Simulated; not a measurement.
The numbers below are computed, except where a source is named.
Fr XXXVII, configuration [Kr] 4d10 4f5. Code: a radial shooting solver on a logarithmic mesh with Libxc functionals. Model: scalar-relativistic Kohn-Sham, exchange-only LDA, spin-polarised, spherical densities, point nucleus; open shells are filled with parallel spins first (spin-orbit coupling, left out, can overturn this in heavy ions).

Radial electron density D(r) = 4 pi r^2 rho(r):

r (bohr)   D(r) (e/bohr)  spin D(r)
0.0008291          12.85  -0.000206
0.0009349          15.17  -0.000242
0.001054           17.88  -0.000284
0.001198           21.24  -0.000336
0.001351           24.88  -0.000392
0.001523           29.05  -0.000456
0.001717           33.77  -0.000527
0.001936           39.10  -0.000606
0.002183           45.04  -0.000693
0.002461           51.60  -0.000788
0.002775           58.74  -0.000890
0.003129           66.41  -0.000997
0.003528           74.48   -0.00111
0.004009           83.35   -0.00123
0.004521           91.68   -0.00134
0.005097           99.73   -0.00145
0.005747           107.2   -0.00155
0.006479           113.6   -0.00165
0.007306           118.7   -0.00176
0.008237           122.0   -0.00188
0.009287           123.5   -0.00204
0.01047            122.9   -0.00227
0.01181            120.6   -0.00261
0.01331            117.1   -0.00311
0.01513            113.0   -0.00389
0.01706            109.9   -0.00492
0.01923            108.9   -0.00624
0.02169            111.2   -0.00784
0.02445            117.4   -0.00958
0.02757            127.3    -0.0112
0.03108            139.7    -0.0122
0.03505            152.5    -0.0118
0.03951            162.8   -0.00878
0.04455            167.8   -0.00116
0.05063            165.8     0.0161
0.05709            157.5     0.0480
0.06437            146.2      0.108
0.07258            136.4      0.219
0.08183            132.8      0.420
0.09226            136.9      0.769
0.104              146.5       1.35
0.1173             155.1       2.27
0.1322             155.6       3.62
0.1491             143.9       5.48
0.1681             122.2       7.82
0.1911             97.06       10.7
0.2154             81.51       13.4
0.2429             78.15       15.6
0.2739             83.48       16.8
0.3088             88.67       16.6
0.3482             85.61       15.0
0.3925             72.03       12.1
0.4426             51.83       8.79
0.499              31.54       5.60
0.5626             16.06       3.10
0.6395             6.324       1.38
0.721              2.128      0.534
0.8129            0.5707      0.168
0.9166            0.1194     0.0418
1.033            0.01900    0.00795
1.165           0.002239    0.00111

D(r) has 4 maxima, at r = 0.00951, 0.0460, 0.125, 0.316 bohr, and minima at 0.0189, 0.0818, 0.237 bohr, inside which lie 1.86, 11.02, 29.87 electrons.

The calculation behind this took 0.22 s of wall time on one thread (processor not recorded).
